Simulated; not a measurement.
Q: Excited configurations of the uranium ion U+: one electron is placed in a higher orbital outside [Rn] 5f4. The ground configuration is [Rn] 5f3 7s2. Calculated with a radial shooting solver on a logarithmic mesh with Libxc functionals: scalar-relativistic Kohn-Sham, LDA (Slater exchange, Perdew-Wang correlation), spin-polarised, spherical densities, finite nucleus; open shells are filled with parallel spins first (spin-orbit coupling, left out, can overturn this in heavy ions); Fermi nuclear charge, rms radius 5.8571 fm. Excitation = E - E(ground); binding = E(ion) - E, where the ion is the core of charge +2; n* = 2/sqrt(2 binding) in atomic units, and the quantum defect is n - n*.

| outer orbital | excitation (eV) | binding (eV) | n* | quantum defect | eigenvalue (eV) | <r> (bohr) |
|---|---|---|---|---|---|---|
| 6d | 1.533 | 10.099 | 2.321 | 3.679 | -6.847 | 3.153 |
| 6f | 8.065 | 3.566 | 3.906 | 2.094 | -2.578 | 8.609 |
| 7p | 3.619 | 8.012 | 2.606 | 4.394 | -6.164 | 5.008 |
| 7d | 7.013 | 4.619 | 3.433 | 3.567 | -3.535 | 7.874 |
| 7f | 9.254 | 2.378 | 4.784 | 2.216 | -1.830 | 14.88 |

Estimate the row for 7s.

A: excitation (eV) -0.300; binding (eV) 11.932; n* 2.136; quantum defect 4.864; eigenvalue (eV) -9.339; <r> (bohr) 3.800. The Delta-SCF ionisation energy is 11.632 eV (NIST Atomic Spectra Database: 11.6 eV, measured). Self-interaction in the functional shifts the binding energies and quantum defects, so they are the method's values and not measured ones. Open shells are spherical and high-spin; term and fine-structure splittings are not resolved. Spin-orbit splitting is averaged out at the scalar-relativistic level. A negative excitation energy means that this level of theory puts the configuration below the NIST ground configuration.

Cost: 8 timed runs behind this took 0.34 to 0.37 s of wall time each (median 0.35 s), on one thread (processor not recorded).
